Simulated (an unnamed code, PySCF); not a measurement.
C₃H₁₀O₂Si, SMILES CCO[Si@@H](C)O. Atoms are numbered in the order given.

```xyz
16

C      2.9246    -0.1404    -0.7141
C      1.5119     0.3607    -0.9053
O      0.6496    -0.3030    -0.0173
Si    -0.8919     0.1916     0.3741
C     -2.1231    -0.2029    -0.9577
O     -1.3509    -0.6542     1.7225
H      3.6146     0.3551    -1.4137
H      3.2668     0.0563     0.3130
H      2.9714    -1.2260    -0.8859
H      1.4745     1.4566    -0.7420
H      1.1910     0.1871    -1.9511
H     -0.8242     1.6664     0.6380
H     -3.1373     0.1064    -0.6617
H     -1.8685     0.3157    -1.8952
H     -2.1360    -1.2861    -1.1530
H     -0.7304    -0.6459     2.4569
```
Charge 0, spin multiplicity 1.

Coordinates come from a PBE0-D3(BJ)/def2-SVP optimisation. The structure was generated by enumeration; whether it is a known compound was not checked. The values are those of a single conformer.

Two levels are set side by side: PBE-D3(BJ)/def2-SVP (unnamed code) and PBE0-D3(BJ)/def2-SVP (unnamed code). Each level has its own optimised geometry; the coordinates shown are those of the second. Frequencies come from the Hessian of PySCF at each geometry. Differences are taken from unrounded values.

```tsv
quantity	PBE0-D3(BJ)
mean bond length (Å)	1.292
bond C1–C2 (Å)	1.511
bond C2–O3 (Å)	1.404
bond O3–Si4 (Å)	1.666
bond Si4–C5 (Å)	1.856
bond Si4–O6 (Å)	1.657
bond C1–H7 (Å)	1.101
bond C1–H8 (Å)	1.100
bond C1–H9 (Å)	1.100
bond C2–H10 (Å)	1.109
bond C2–H11 (Å)	1.108
bond Si4–H12 (Å)	1.500
bond C5–H13 (Å)	1.101
bond C5–H14 (Å)	1.101
bond C5–H15 (Å)	1.101
bond O6–H16 (Å)	0.962
highest harmonic wavenumber (cm⁻¹)	3936
mean harmonic wavenumber (cm⁻¹)	1367
zero-point energy (kcal/mol)	82.11
```

Task: What does PBE-D3(BJ) give, and how far is it from PBE0-D3(BJ)? (Estimate from the structure and the level; the computed values follow.)

Result: 
| quantity | PBE-D3(BJ) | PBE-D3(BJ) minus PBE0-D3(BJ) |
|---|---|---|
| mean bond length (Å) | 1.302 | 0.011 |
| bond C1–C2 (Å) | 1.520 | 0.009 |
| bond C2–O3 (Å) | 1.419 | 0.015 |
| bond O3–Si4 (Å) | 1.683 | 0.017 |
| bond Si4–C5 (Å) | 1.867 | 0.011 |
| bond Si4–O6 (Å) | 1.673 | 0.017 |
| bond C1–H7 (Å) | 1.109 | 0.008 |
| bond C1–H8 (Å) | 1.109 | 0.008 |
| bond C1–H9 (Å) | 1.108 | 0.008 |
| bond C2–H10 (Å) | 1.118 | 0.009 |
| bond C2–H11 (Å) | 1.117 | 0.009 |
| bond Si4–H12 (Å) | 1.512 | 0.013 |
| bond C5–H13 (Å) | 1.109 | 0.008 |
| bond C5–H14 (Å) | 1.109 | 0.008 |
| bond C5–H15 (Å) | 1.109 | 0.008 |
| bond O6–H16 (Å) | 0.973 | 0.011 |
| highest harmonic wavenumber (cm⁻¹) | 3766 | -170 |
| mean harmonic wavenumber (cm⁻¹) | 1322 | -45 |
| zero-point energy (kcal/mol) | 79.38 | -2.72 |

Exact exchange shortens and stiffens bonds; PBE has none. Differences between two approximate levels are no errors against the true value.
